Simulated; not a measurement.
As10+, configuration [Ne] 3s2 3p5 3d6 (not the ground configuration). Calculated with a radial shooting solver on a logarithmic mesh with Libxc functionals: scalar-relativistic Kohn-Sham, LDA (Slater exchange, Perdew-Wang correlation), spin-polarised, spherical densities, finite nucleus; open shells are filled with parallel spins first; Fermi nuclear charge, rms radius 4.0968 fm.

Normalised radial functions P(r) = r R(r), r in bohr:

r,3s up,3s down,3p down
0.001905,0.0969,0.0961,0.0019
0.002688,0.1318,0.1307,0.0036
0.003791,0.1771,0.1756,0.0068
0.005305,0.2328,0.2308,0.0127
0.007483,0.3007,0.2982,0.0237
0.01056,0.3752,0.3720,0.0439
0.01477,0.4424,0.4387,0.0789
0.02083,0.4819,0.4778,0.1400
0.02916,0.4544,0.4505,0.2360
0.04113,0.3102,0.3074,0.3809
0.05801,0.0138,0.0135,0.5652
0.08118,-0.3911,-0.3881,0.7358
0.1145,-0.7585,-0.7521,0.7862
0.1602,-0.7833,-0.7756,0.5568
0.226,-0.2278,-0.2230,-0.0540
0.3188,0.7423,0.7395,-0.8674
0.4461,1.4389,1.4312,-1.3999
0.6293,1.3446,1.3445,-1.3033
0.8877,0.6975,0.7070,-0.7350
1.242,0.1919,0.1993,-0.2369
1.752,0.0215,0.0232,-0.0340

3s up: eigenvalue -427.30 eV, 2 radial nodes at r = 0.0588, 0.247 bohr, <r> = 0.566 bohr, 90 % of the charge inside 0.834 bohr. 3s down: eigenvalue -417.80 eV, 2 radial nodes at r = 0.0587, 0.246 bohr, <r> = 0.569 bohr, 90 % of the charge inside 0.840 bohr. 3p down: eigenvalue -360.59 eV, 1 radial node at r = 0.221 bohr, <r> = 0.573 bohr, 90 % of the charge inside 0.865 bohr.

Timing: the run behind this took 0.11 s on one thread (processor not recorded).
